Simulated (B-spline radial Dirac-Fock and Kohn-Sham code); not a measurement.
## Auger decay of the N6 hole in Cm⁵⁺

System: the Cm⁵⁺ ion, [Rn] 5f5.

Method: a relativistic independent-particle model: LDA orbitals of the hole state, radiative multipoles to third order, Auger rates from the Coulomb interaction with a continuum orbital, Dirac-Fock energies. Computed with a radial B-spline solver. Kinetic energies are configuration averages from the vacuum level; the two-hole energies are estimated from single-hole states.

| transition | kinetic energy (eV) | width (meV) | share (%) |
| --- | --- | --- | --- |
| N6-O1O6 | 9.42 | 28.9 | 7.3 |
| N6-O3O4 | 25.87 | 39.6 | 10.0 |
| N6-O2P1 | 36.48 | 6.48 | 1.6 |
| N6-O3O5 | 38.57 | 31.0 | 7.8 |
| N6-O2P3 | 79.52 | 6.76 | 1.7 |
| N6-O2O6 | 85.18 | 27.7 | 7.0 |
| N6-O2O7 | 86.50 | 5.59 | 1.4 |
| N6-O4O5 | 151.4 | 11.1 | 2.8 |
| N6-O3O6 | 158.2 | 43.5 | 11.0 |
| N6-O4O6 | 273.3 | 39.6 | 10.0 |
| N6-O4O7 | 274.2 | 5.53 | 1.4 |
| N6-O5O6 | 283.8 | 58.3 | 14.8 |
| N6-O6P1 | 354.2 | 5.53 | 1.4 |
| N6-O6P3 | 396.8 | 7.97 | 2.0 |
| N6-O6O6 | 403.7 | 10.6 | 2.7 |
| N6-O6O7 | 405.3 | 17.5 | 4.4 |

Channels within a few eV of threshold rest on estimated energies and may be closed in reality. The listed channels hold 87 % of the non-radiative rate. Summed by principal shells, of 0.395 eV in all: NOO 85.0 %, NOP 14.7 %, NPP 0.2 %.
